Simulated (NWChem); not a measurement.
Program: NWChem. System: C2H5FO2Si, charge 0, spin multiplicity 1, at a geometry optimised with B3LYP/def2-SVP. The structure started from a generated list of species. Level: RHF/def2-SVP.

Job file:

```
start mol
memory heap 200 mb stack 800 mb global 1000 mb
geometry units angstroms nocenter noautoz noautosym
  O      3.344699     0.215591     0.047051
  C      2.232327     0.285638     0.496391
  C      0.981869    -0.023008    -0.313338
  O     -0.154547     0.097773     0.509286
  Si    -1.686443    -0.440569     0.192239
  F     -2.347798     0.436606    -1.004212
  H      2.018452     0.590411     1.555318
  H      0.944954     0.682623    -1.165482
  H      1.090659    -1.039624    -0.740664
  H     -2.466705    -0.228644     1.428099
  H     -1.653373    -1.848949    -0.279734
end
basis spherical
  * library def2-svp
end
scf
  rhf
  nopen 0
  maxiter 100
  thresh 1e-7
  semidirect memsize 60000000 filesize 0
end
task scf energy
```

NWChem printed:

```
             Northwest Computational Chemistry Package (NWChem) 7.3.0
             --------------------------------------------------------

                                NWChem Input Module
                                -------------------

 Scaling coordinates for geometry "geometry" by  1.889725989
 (inverse scale =  0.529177249)

                             Geometry "geometry" -> ""
                             -------------------------

 Output coordinates in angstroms (scale by  1.889725989 to convert to a.u.)

  No.       Tag          Charge          X              Y              Z
 ---- ---------------- ---------- -------------- -------------- --------------
    1 O                    8.0000     3.34469900     0.21559100     0.04705100
    2 C                    6.0000     2.23232700     0.28563800     0.49639100
    3 C                    6.0000     0.98186900    -0.02300800    -0.31333800
    4 O                    8.0000    -0.15454700     0.09777300     0.50928600
    5 Si                  14.0000    -1.68644300    -0.44056900     0.19223900
    6 F                    9.0000    -2.34779800     0.43660600    -1.00421200
    7 H                    1.0000     2.01845200     0.59041100     1.55531800
    8 H                    1.0000     0.94495400     0.68262300    -1.16548200
    9 H                    1.0000     1.09065900    -1.03962400    -0.74066400
   10 H                    1.0000    -2.46670500    -0.22864400     1.42809900
   11 H                    1.0000    -1.65337300    -1.84894900    -0.27973400

 Effective nuclear repulsion energy (a.u.)     290.9851416534

            Nuclear Dipole moment (a.u.)
            ----------------------------
        X                 Y               Z
 ---------------- ---------------- ----------------
    -0.0000094486    -0.0000056692    -0.0000207870


 Summary of "ao basis" -> "" (spherical)
 ------------------------------------------------------------------------------
       Tag                 Description            Shells   Functions and Types
 ---------------- ------------------------------  ------  ---------------------
[...]
 Vector   29  Occ=0.000000D+00  E= 1.281947D-01
              MO Center=  2.1D+00,  1.6D-01,  1.7D-01, r^2= 3.1D+00
   Bfn.  Coefficient  Atom+Function         Bfn.  Coefficient  Atom+Function
  ----- ------------  ---------------      ----- ------------  ---------------
   100      0.597866   9 H  s                22      0.584107   2 C  py
    95     -0.545253   8 H  s                 8     -0.441351   1 O  py
    19      0.388994   2 C  py               36      0.339713   3 C  py
     5     -0.318799   1 O  py               23     -0.174887   2 C  pz
    60     -0.166849   5 Si s                67      0.160060   5 Si px

 Vector   30  Occ=0.000000D+00  E= 1.628121D-01
              MO Center= -7.3D-01, -5.2D-01, -2.6D-01, r^2= 5.8D+00
   Bfn.  Coefficient  Atom+Function         Bfn.  Coefficient  Atom+Function
  ----- ------------  ---------------      ----- ------------  ---------------
    31      1.682071   3 C  s                67     -0.973786   5 Si px
   100     -0.963045   9 H  s                95     -0.783752   8 H  s
    45      0.537299   4 O  s               105     -0.462991  10 H  s
    68     -0.449939   5 Si py               17     -0.408769   2 C  s
    37     -0.392658   3 C  pz              110     -0.320259  11 H  s

 Vector   31  Occ=0.000000D+00  E= 1.660111D-01
              MO Center= -1.4D+00, -4.7D-01,  1.7D-01, r^2= 4.9D+00
   Bfn.  Coefficient  Atom+Function         Bfn.  Coefficient  Atom+Function
  ----- ------------  ---------------      ----- ------------  ---------------
    69      0.892795   5 Si pz               31      0.682576   3 C  s
    68     -0.584353   5 Si py               67      0.536280   5 Si px
    77      0.523913   6 F  s                95     -0.512983   8 H  s
   105     -0.366892  10 H  s                17     -0.337613   2 C  s
    45     -0.301903   4 O  s               110     -0.288897  11 H  s

 center of mass
 --------------
 x =  -0.03947073 y =   0.03979155 z =  -0.03151501

 moments of inertia (a.u.)
 ------------------
         183.087923611671         -87.098142481865        -159.640224467914
         -87.098142481865        1731.956480562349          24.364568390066
        -159.640224467914          24.364568390066        1665.242752076014

  Mulliken analysis of the total density
  --------------------------------------

    Atom       Charge   Shell Charges
 -----------   ------   -------------------------------------------------------
    1 O    8     8.35   1.99  1.08  0.72  2.79  1.75  0.02
    2 C    6     5.76   1.99  0.93  0.25  1.88  0.60  0.10
    3 C    6     5.74   1.99  0.88  0.12  1.98  0.69  0.07
    4 O    8     8.73   1.99  1.04  0.77  2.88  2.04  0.01
    5 Si  14    12.80   2.00  1.99  0.86  0.05  5.94  1.07  0.49  0.41
    6 F    9     9.48   1.99  1.11  0.83  3.34  2.20  0.01
    7 H    1     0.95   0.75  0.17  0.02
    8 H    1     0.93   0.75  0.15  0.02
    9 H    1     0.94   0.75  0.16  0.02
   10 H    1     1.16   0.75  0.39  0.01
   11 H    1     1.18   0.75  0.41  0.01

       Multipole analysis of the density wrt the origin
       ------------------------------------------------

     L   x y z        total         open         nuclear
     -   - - -        -----         ----         -------
     0   0 0 0     -0.000000      0.000000     56.000000

     1   1 0 0     -0.723073      0.000000     -0.000009
     1   0 1 0     -0.494461      0.000000     -0.000006
     1   0 0 1      0.332983      0.000000     -0.000021

     2   2 0 0    -42.262160      0.000000    820.533557
     2   1 1 0      1.535174      0.000000     52.988660
     2   1 0 1     -1.357469      0.000000     72.429704
     2   0 2 0    -30.262070      0.000000     38.354404
     2   0 1 1      0.302486      0.000000     -9.552050
     2   0 0 2    -31.259094      0.000000     72.125562

 Task  times  cpu:        9.4s     wall:        9.4s

 Total times  cpu:        9.5s     wall:        9.5s
```
